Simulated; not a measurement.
Species: Tm36+. Configuration: [Ar] 3d10 4s2 4p3.

All-electron calculation, Dirac Kohn-Sham, PBE, spin-unpolarised, spherical densities, finite nucleus; open shells are shared between the two j in proportion to 2j + 1; Fermi nuclear charge, rms radius 5.2256 fm. Program: a radial shooting solver on a logarithmic mesh with Libxc functionals.

Energy parts (hartree):
part                       energy
total                 -12819.4056
kinetic                14268.9813
electron-nucleus      -29753.5743
Hartree                 2893.6574
exchange-correlation    -228.4701

Orbitals (lengths in bohr, moments of r in powers of bohr):
| orbital | occ. | eigenvalue (hartree) | <r^2> |
|---|---|---|---|
| 1s1/2 | 2 | -2232.374 | 0.0005486 |
| 2s1/2 | 2 | -423.0382 | 0.008435 |
| 2p1/2 | 2 | -406.0692 | 0.006071 |
| 2p3/2 | 4 | -369.9627 | 0.007279 |
| 3s1/2 | 2 | -136.2511 | 0.05414 |
| 3p1/2 | 2 | -128.8844 | 0.04982 |
| 3p3/2 | 4 | -121.0087 | 0.05607 |
| 3d3/2 | 4 | -108.6507 | 0.04355 |
| 3d5/2 | 6 | -106.9078 | 0.04525 |
| 4s1/2 | 2 | -63.25972 | 0.2192 |
| 4p1/2 | 1 | -60.15581 | 0.2183 |
| 4p3/2 | 2 | -57.67633 | 0.2374 |
| 4d3/2 | 0 | -52.65806 | 0.2289 |
| 4d5/2 | 0 | -52.11770 | 0.2343 |
| 5s1/2 | 0 | -36.49511 | 0.6307 |

The highest occupied level is 4p3/2 at -1569.5 eV. The density falls to 0.001 e/bohr^3 at r = 1.10 bohr.

The calculation behind this took 0.13 s on one thread (processor not recorded).
